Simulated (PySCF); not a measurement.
Cu(THT)Br, C₄H₈BrCuS (singlet state).
Bonds: Cu1–S2, Cu1–Br15, S2–C3, S2–C6, C3–C4, C4–C5, C5–C6. Hydrogens: H7, H8 on C3; H9, H10 on C4; H11, H12 on C5; H13, H14 on C6.

Definitions: NICS(0) = −σiso at the ring centroid; NICS(1) = −σiso and NICS(1)zz = −σzz at ±1 Å along the ring normal z. Level: GIAO B3LYP/pcSseg-1 (pcSseg-2 on Cu) (PySCF, non-relativistic, gas phase) on the PBE0-D3(BJ)/def2-SVP geometry, one conformer. Spin–orbit coupling is left out although an atom past zinc is present.

Ring bond lengths (Å): S2–C3 1.853, C3–C4 1.525, C4–C5 1.524, C5–C6 1.518, C6–S2 1.840.

Q: Give the NICS values of each ring in ppm.

A: 
| ring | type | NICS(0) | NICS(1), two faces | NICS(1)zz, two faces | rms pucker (Å) | centre to ring atoms, mean (Å) |
| --- | --- | --- | --- | --- | --- | --- |
| S2–C3–C4–C5–C6 | 5-membered ring with S | -8.2 | -4.2 / -4.5 | -6.7 / -7.2 | 0.20 | 1.37 |

Q: What can be read from them?

A: 
- S2–C3–C4–C5–C6: mean NICS(1)zz -6.9 ppm, shielded. C3, C4, C5, C6 have four or more neighbours, and the NICS criterion for π rings isn't applied.

Q: At the first NICS(1) probe listed for ring S2–C3–C4–C5–C6, 1 Å off the ring, what do the in-plane components average?

A: The isotropic value is a third of the trace: (3 × -4.2 − (-6.7))/2 = -3.0 ppm.

Q: What are the shieldings of the ring atoms and their hydrogens in the same run (means over atoms taken as equivalent)?

A: 
```json
{"atoms": "S2", "environment": "sulfur bonded to 2 C and Cu", "σ isotropic (ppm)": "498.7"}
{"atoms": "C3 (×2)", "environment": "carbon bonded to C, S and 2 H", "σ isotropic (ppm)": "136.1"}
{"atoms": "C4 (×2)", "environment": "carbon bonded to 2 C and 2 H", "σ isotropic (ppm)": "144.5"}
{"atoms": "H7 (×4)", "environment": "hydrogen on carbon", "σ isotropic (ppm)": "28.31"}
{"atoms": "H9 (×4)", "environment": "hydrogen on carbon", "σ isotropic (ppm)": "29.29"}
```

Q: How do the values depend on the level or the medium?

A: 
```csv
level,"NICS(0), S2–C3–C4–C5–C6","mean NICS(1)zz, S2–C3–C4–C5–C6"
"B3LYP/pcSseg-1 (pcSseg-2 on Cu), gas",-8.2,-6.9
"PBE/pcSseg-1 (pcSseg-2 on Cu), gas",-8.1,-7.2
"PBE0/pcSseg-1 (pcSseg-2 on Cu), gas",-8.5,-7.2
```

The geometry is the same throughout.

On an Arm Neoverse V2 with one thread, no GPU, shared host with 32 logical CPUs at a one-minute load of 11, this took 49 s and 1.4 GiB of memory at its peak. This is the whole shielding run at B3LYP/pcSseg-1 (pcSseg-2 on Cu), SCF included.
